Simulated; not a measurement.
Te4+, 48 electrons, occupied as [Kr] 4d10 5s2.

Calculated with a radial shooting solver on a logarithmic mesh with Libxc functionals: scalar-relativistic Kohn-Sham, LDA (Slater exchange, VWN5 correlation), spin-unpolarised, spherical densities, finite nucleus; Fermi nuclear charge, rms radius 4.7423 fm.

Energy parts (eV):
total: -184636.691
kinetic: 193396.680
electron-nucleus: -444693.354
Hartree: 71246.964
exchange-correlation: -4586.979

Orbitals (lengths in bohr, moments of r in powers of bohr; <r^-3> diverges for s and p1/2; r(max) is where P^2 peaks; r(90%) holds 90 % of the orbital's charge):
\begin{tabular}{lrrrrrr}
orbital & occ. & eigenvalue (eV) & r(90%) & r(max) & <r> & <r^-3> \\ \hline
1s & 2 & -31635.58 & 0.0500 & 0.01796 & 0.02784 & - \\
2s & 2 & -4889.601 & 0.185 & 0.1015 & 0.1200 & - \\
2p & 6 & -4396.686 & 0.171 & 0.08124 & 0.1048 & 5390 \\
3s & 2 & -1007.636 & 0.474 & 0.2930 & 0.3226 & - \\
3p & 6 & -847.3439 & 0.481 & 0.2865 & 0.3206 & 1019 \\
3d & 10 & -604.1740 & 0.467 & 0.2376 & 0.2969 & 140.6 \\
4s & 2 & -207.4218 & 1.10 & 0.7003 & 0.7639 & - \\
4p & 6 & -157.5642 & 1.20 & 0.7370 & 0.8195 & 196.6 \\
4d & 10 & -84.7537 & 1.47 & 0.8089 & 0.9608 & 20.01 \\
5s & 2 & -53.7745 & 2.66 & 1.697 & 1.861 & - \\
5p & 0 & -41.9131 & 3.04 & 1.922 & 2.120 & 28.62 \\
6s & 0 & -23.1911 & 5.22 & 3.622 & 3.725 & - \\
\end{tabular}

The highest occupied level is 5s at -53.775 eV. The electron density at the nucleus is 2.341e+05 e/bohr^3 (large components only).

Run time: the calculation behind this needed 0.1 s (wall time) on one thread (processor not recorded).
